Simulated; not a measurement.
A set of 12 reactions (group exchange), with CCSD(T)/CBS values in kJ/mol:

```
                                                                                   reaction      ΔE
                             `C=[CH][In]([F])[F]` + `CCCF` → `[CH3][In]([F])[F]` + `C=CCCF`   -15.2
                                                 `Cl[SiH2]I` + `CBO` → `CB(O)[SiH2]I` + HCl   108.9
`[SiH3]S[SiH2]S[SiH3]` + `[BH2][GeH2][SiH3]` → `[BH2][GeH2][SiH2][SiH3]` + `[SiH3]S[SiH2]S`    61.6
                                       `C#C[SiH2]CO` + `[AlH3]` → `C#C[SiH2][AlH2]` + CH₃OH   -18.0
                                                    `OC(Cl)I` + `FCF` → `FC(F)C(Cl)I` + H₂O   -45.2
                                            `N[SiH](Cl)BO` + `CCl` → `N[SiH](Cl)CCl` + `BO`   -23.3
                                   `O[SiH](F)[TeH]` + `C=[Se]` → `[Se]=C[TeH]` + `O[SiH2]F`    62.7
                   `CC(C)[NH][AlH2]` + `FC1=CCC1(F)F` → `CC(C)[NH][AlH][F]` + `FC1(F)C=CC1`  -272.8
                                              `CN[SiH2]F` + `FCS` → `F[SiH2]C(F)S` + CH₃NH₂    88.8
                                       `FC[SiH2]CS` + `[ZnH2]` → `F[CH2][ZnH]` + `[SiH3]CS`    16.2
                          `[SiH3][SnH2][SiH3]` + `CC(N)S` → `NC(S)C[SiH3]` + `[SiH3][SnH3]`    38.5
                                         `C=C=C[SiH2]C` + `C#CF` → `C=C=C[SiH](C)F` + `C#C`  -290.5
```

Gas-phase electronic energies from the program, PBE0-D4/def2-TZVP geometries. CBS: MP2 limit from def2 TZ/QZ plus the TZ coupled-cluster correction, frozen cores. This one scheme is used for every species. Functionals use def2-TZVPP. B3LYP here is the variant with VWN-RPA as its local correlation; programs differ in this. def2 core potentials past Kr. For Ge, I, In, Se, Sn, Te outer-core shells are correlated without core-valence functions, which leaves a few kJ/mol of doubt a bond. Scalar relativity is left out up to krypton. Each species was taken in one conformer, which may not be the lowest.

Give the mean, mean absolute and largest difference (level minus CCSD(T)/CBS, kJ/mol) for: PBE-D4, r2SCAN-D4, B3LYP-D4, ωB97X-V, ωB97M-V, B2PLYP, B3LYP, HF/def2-TZVPP, MP2/def2-TZVPP, SCS-MP2/def2-TZVPP, CCSD/def2-TZVPP, CCSD(T)/def2-TZVPP, HF/CBS(def2), MP2/CBS(def2). (Best estimate.)

Computed: 
| level | mean | mean absolute | largest |
| --- | --- | --- | --- |
| PBE-D4 | 4.1 | 13.0 | 35.9 |
| r2SCAN-D4 | 2.8 | 6.4 | 17.5 |
| B3LYP-D4 | 3.7 | 5.8 | 19.4 |
| ωB97X-V | 4.3 | 5.7 | 17.5 |
| ωB97M-V | 4.1 | 6.1 | 13.1 |
| B2PLYP | 2.5 | 4.6 | 16.5 |
| B3LYP | 4.3 | 8.4 | 26.7 |
| HF/def2-TZVPP | 6.9 | 7.2 | 19.6 |
| MP2/def2-TZVPP | -0.4 | 4.0 | -8.5 |
| SCS-MP2/def2-TZVPP | 1.0 | 3.8 | -7.8 |
| CCSD/def2-TZVPP | 1.2 | 3.0 | 5.0 |
| CCSD(T)/def2-TZVPP | 0.7 | 3.3 | 7.8 |
| HF/CBS(def2) | 6.5 | 7.1 | 20.6 |
| MP2/CBS(def2) | -1.1 | 5.9 | -11.4 |

The largest T1 diagnostic in the set is 0.016, for `[ZnH2]` (customary mark 0.02).

CCSD(T)/CBS is a level of theory with its own doubt, and the functionals carry their triple-zeta basis error, so these figures describe this set and don't rank the functionals.

Wall-clock times of runs on species here (2 to 15 atoms): PBE-D4/def2-TZVPP single point (48 runs), 0.25 to 15 s each on 2 to 4 threads, plus one NVIDIA H100 GPU for 2 of the runs; r2SCAN-D4/def2-TZVPP single point (48 runs), 0.45 to 31 s each on 2 to 4 threads, plus one NVIDIA H100 GPU for 2 of the runs; B97M-V/def2-TZVPP single point (38 runs), 0.55 to 23 s each on 2 to 4 threads; wB97X-V/def2-TZVPP single point (48 runs), 0.5 to 75 s each on 2 to 4 threads, plus one NVIDIA H100 GPU for 2 of the runs; PBE0-D4/def2-TZVP relaxation (48 runs), 0.65 s to 2.5 min each on 2 to 4 threads, plus one NVIDIA H100 GPU for 2 of the runs; PBE0-D4/def2-TZVP vibrational analysis (38 runs), 0.8 s to 4.3 min each on 2 to 4 threads. They ran on various AMD EPYC, Arm Neoverse and Intel Xeon processors (where recorded). Some hosts and some GPUs were shared with other jobs. The program was a development build.
